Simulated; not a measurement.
Consider the formal exchange of groups at a C–O bond: `COB(S)OC` + `CCS` → `CC(C)S` + `COB(O)S`.

Computed with an electronic-structure code on PBE0-D4/def2-TZVP structures; ΔE is electronic, products minus reactants. CCSD(T)/CBS adds triple-zeta CCSD(T) − MP2 to the extrapolated MP2 energy (def2 sets, frozen cores). This one scheme is used for every species. DFT in def2-TZVPP. One conformer a species, not always the lowest.

| level | ΔE (kcal/mol) | difference from CCSD(T)/CBS |
| --- | --- | --- |
| PBE-D4 | -13.6 | 1.1 |
| PBE0-D4 | -14.0 | 0.7 |
| B2PLYP | -13.1 | 1.6 |
| r2SCAN | -13.8 | 0.9 |
| MP2/def2-TZVPP | -15.9 | -1.2 |
| CCSD/def2-TZVPP | -13.9 | 0.8 |
| HF/def2-QZVPP | -10.8 | 3.9 |
| MP2/def2-QZVPP | -16.1 | -1.4 |
| SCS-MP2/def2-QZVPP | -14.5 | 0.2 |
| CCSD/CBS(def2) | -14.4 | 0.3 |
| CCSD(T)/CBS | -14.7 | 0 |

Largest T1 diagnostic among the species: 0.012.

The D4 term adds −0.7 kcal/mol with B3LYP and −0.3 kcal/mol with PBE0; it sums over pairs of atoms, weighted by their polarisabilities, and B3LYP, whose exchange is more repulsive, gets the larger term. In def2-TZVPP, CCSD(T) changes the Hartree–Fock value by −3.4 kcal/mol (the triples alone add −0.3 kcal/mol) and MP2 changes it by −5.0 kcal/mol.

B3LYP here is the variant with VWN-RPA as its local correlation; programs differ in this.

CCSD(T)/CBS has its own doubt, a few kJ/mol and more with outer-core shells, so smaller differences from it don't rank the levels.

Wall times of runs on species here (9 to 13 atoms): PBE0-D4/def2-TZVPP single point (4 runs), 1.6 to 4.3 s each on 2 to 4 threads, plus one NVIDIA H100 GPU for one of the runs; PBE0-D4/def2-TZVP vibrational analysis (2 runs), 50 to 93 s each on 4 threads. They ran on AMD EPYC 7R13 or Intel Xeon Platinum 8259CL (where recorded). Some hosts and some GPUs were shared, and the program was a development build.
